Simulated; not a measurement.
Reactions of `C[Si](O)(O)O`.

Calculated with an electronic-structure code (gas phase, PBE0-D4/def2-TZVP geometries, no zero-point term in ΔE). CCSD(T)/CBS adds triple-zeta CCSD(T) − MP2 to the extrapolated MP2 energy (def2 sets, frozen cores). This one scheme is used for every species, atoms too. Functionals use def2-TZVPP. Open shells (•) are unrestricted, without spin–orbit coupling. Spin–orbit coupling would lower the free atoms: a little for C, O, Si. def2 core potentials past Kr. Bonds to Br, Ga, In are less sure, by a few kJ/mol each and by 10 to 20 or more in all where they break to atoms, as the def2 sets lack core-valence functions. Scalar relativity is left out up to krypton. One conformer a species, not always the lowest. Close contacts that the SMILES don't draw, and that count in the energies: Ga···O 2.20 Å in `O[Si](O)(O)[O][GaH2]`.

```json
{"reaction": "`C[Si](O)(O)O` → C• + 6 H• + 3 O• + Si•", "r2SCAN-D4 (kJ/mol)": "4434", "CCSD(T)/CBS(def2) (kJ/mol)": "4455"}
{"reaction": "`C[Si](O)(O)O` → `OC(O)(O)[SiH3]`", "r2SCAN-D4 (kJ/mol)": "522", "CCSD(T)/CBS(def2) (kJ/mol)": "534"}
{"reaction": "`C[Si](O)(O)O` + `C=NC=N` → `C[SiH](O)O` + `C=NC(=N)O`", "r2SCAN-D4 (kJ/mol)": "124", "CCSD(T)/CBS(def2) (kJ/mol)": "135"}
{"reaction": "`C[Si](O)(O)O` + `BO` → `BO[Si](C)(O)O` + H₂O", "r2SCAN-D4 (kJ/mol)": "9", "CCSD(T)/CBS(def2) (kJ/mol)": "4"}
{"reaction": "`C[Si](O)(O)O` + `[SH][In]([SH])[Br]` → `C[Si](O)(O)Br` + `[OH][In]([SH])[SH]`", "r2SCAN-D4 (kJ/mol)": "114", "CCSD(T)/CBS(def2) (kJ/mol)": "114"}
{"reaction": "`C[Si](O)(O)O` + SiH₄ → `C[Si](O)(O)[SiH3]` + H₂O", "r2SCAN-D4 (kJ/mol)": "137", "CCSD(T)/CBS(def2) (kJ/mol)": "135"}
{"reaction": "`C[Si](O)(O)O` + H–F → `C[Si](O)(O)F` + H₂O", "r2SCAN-D4 (kJ/mol)": "-50", "CCSD(T)/CBS(def2) (kJ/mol)": "-47"}
{"reaction": "`C[Si](O)(O)O` + `F[SiH2][SiH](F)F` → `C[Si](O)(O)F` + `O[SiH](F)[SiH2]F`", "r2SCAN-D4 (kJ/mol)": "-12", "CCSD(T)/CBS(def2) (kJ/mol)": "-10"}
{"reaction": "`C[Si](O)(O)O` + ethanol → `CCO[Si](O)(O)O` + CH₄", "r2SCAN-D4 (kJ/mol)": "-121", "CCSD(T)/CBS(def2) (kJ/mol)": "-120"}
{"reaction": "`C[Si](O)(O)O` + `[AlH2][O][GaH2]` → `O[Si](O)(O)[O][GaH2]` + `[CH3][AlH2]`", "r2SCAN-D4 (kJ/mol)": "15", "CCSD(T)/CBS(def2) (kJ/mol)": "17"}
```

Largest T1 diagnostic: 0.015, for `[OH][In]([SH])[SH]`.

Wall-clock times of runs on species here (2 to 15 atoms): PBE0-D4/def2-TZVPP single point (23 runs), 0.15 to 14 s each on 2 to 4 threads, plus one NVIDIA H100 GPU for 4 of the runs; r2SCAN-D4/def2-TZVPP single point (23 runs), 0.45 to 15 s each on 2 to 4 threads, plus one NVIDIA H100 GPU for 4 of the runs; PBE0-D4/def2-TZVP relaxation (23 runs), 0.76 to 56 s each on 2 to 4 threads, plus one NVIDIA H100 GPU for 6 of the runs; PBE0-D4/def2-TZVP vibrational analysis (19 runs), 0.8 s to 2.8 min each on 2 to 4 threads, plus one NVIDIA H100 GPU for 3 of the runs. They ran on various AMD EPYC, Arm Neoverse and Intel Xeon processors (where recorded). Some hosts and some GPUs were shared, so the times are rough. The program was a development build.
